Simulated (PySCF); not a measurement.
Identify the unknown among the candidates.

All candidates are C2H7NOSi.

| technique | computed result |
| --- | --- |
| 1H NMR | chemical shifts (computed TMS as zero) by class: 12.28 (1 H), 3.89 (2 H), 2.76 (2 H), 0.48 (2 H) ppm [GIAO PBE0/pcSseg-1] |
| UV, first state | lowest singlet excitation: 3.14 eV (395 nm, f = 0.001) [TDDFT B3LYP/def2-SVPD] |
| 13C NMR | chemical shifts (computed TMS as zero) by class: 244.5 (1 C), 26.7 (1 C) ppm [GIAO PBE0/pcSseg-1] |
| NMR, other nuclei | isotropic shieldings of nuclei other than C and H, by class: 243 (1 N), -625 (1 O), 412 (1 Si) ppm [GIAO PBE0/pcSseg-1] |
| UV, strongest line | among the 10 lowest singlet transitions: S9 at 6.86 eV (181 nm, f = 0.041) [TDDFT B3LYP/def2-SVPD] |
| Rotational structure | rotational constants A, B, C: 7.961, 2.077, 1.791 GHz [PBE0-D3(BJ)/def2-SVP] |

Gas-phase values; electronic properties from PySCF, density fitting. Levels stand in brackets. The structure is a single PBE0-D3(BJ)/def2-SVP conformer in the gas phase; no vibrational or solvent corrections. NMR values are class means; diastereotopic atoms form classes of their own.

Question: Which candidate is it?
A. `C/C=N\[SiH2]O`
B. `C=N[SiH2]OC`
C. `NC[SiH2]C=O`

Answer: C. It is `NC[SiH2]C=O`. Numbering: `[NH2:1][CH2:2][SiH2:3][CH:4]=[O:5]`. Its formula, C2H7NOSi, gives 1 degree of unsaturation: 0 rings and 1 π bond in the structure found. 2 carbons fall into 2 classes; from least to most shielded: carbonyl carbon [C4] (244.5 ppm), sp3 carbon bound to nitrogen [C2] (26.7 ppm). Hydrogen classes from least to most shielded: 1 H on a carbonyl carbon, C4 (12.28 ppm), 2 H on an SiH2 silicon, Si3 (3.89 ppm), 2 H on an sp3 carbon bound to nitrogen, C2 (2.76 ppm), 2 H on a primary amine nitrogen, N1 (0.48 ppm, a mean of values up to 0.6 ppm apart in this geometry). The other shieldings belong to: 243 ppm, primary amine nitrogen [N1]; -625 ppm, carbonyl oxygen [O5]; 412 ppm, SiH2 silicon [Si3]. S1 is mainly HOMO→LUMO (weight 0.94); the largest Löwdin shares of the orbital it empties are 0.44 on the carbonyl oxygen, 0.17 on the carbonyl carbon, 0.10 on the SiH2 silicon and 0.09 on the primary amine nitrogen, of the orbital it fills 0.41 on the carbonyl carbon, 0.34 on the carbonyl oxygen, 0.12 on the SiH2 silicon and 0.06 on the formyl hydrogen. The optimised geometry has point group C1 and is an asymmetric top.

The others, at the same levels:
- `C/C=N\[SiH2]O` fails: its computed 13C shifts are 178.8 (1 C), 30.6 (1 C) ppm, 1H shifts are 8.43 (1 H), 5.28 (2 H), 1.99 (3 H), 1.26 (1 H) ppm and rotational constant A is 11.048 GHz (against 7.961 GHz).
- `C=N[SiH2]OC` fails: its computed 13C shifts are 174.4 (1 C), 53.3 (1 C) ppm, 1H shifts are 8.49 (1 H), 8.49 (1 H), 4.92 (2 H), 3.86 (3 H) ppm and rotational constant A is 8.899 GHz (against 7.961 GHz).

Each candidate is one conformer, not necessarily the lowest. The conformers computed, where there is a choice (atom-mapped SMILES and torsion angles):
- `[NH2:1][CH2:2][SiH2:3][CH:4]=[O:5]`: N1–C2–Si3–C4 -60°, C2–Si3–C4–O5 -157°, H–N1–C2–Si3 170°, H–N1–C2–Si3 -70°
- `[CH3:1]/[CH:2]=[N:3]\[SiH2:4][OH:5]`: C2–N3–Si4–O5 -137°, H–O5–Si4–N3 -40°
- `[CH2:1]=[N:2][SiH2:3][O:4][CH3:5]`: C1–N2–Si3–O4 126°, N2–Si3–O4–C5 58°

Wall-clock times with 12 atoms in the input: PBE0/pcSseg-1 NMR shielding (3 runs), 8.4 to 10 s each; PBE0-D3(BJ)/def2-SVP geometry optimisation (3 runs), 26 to 40 s each; TDDFT B3LYP/def2-SVPD, 53 s. They ran on one thread (processor not recorded). Each time covers all that its run computed.
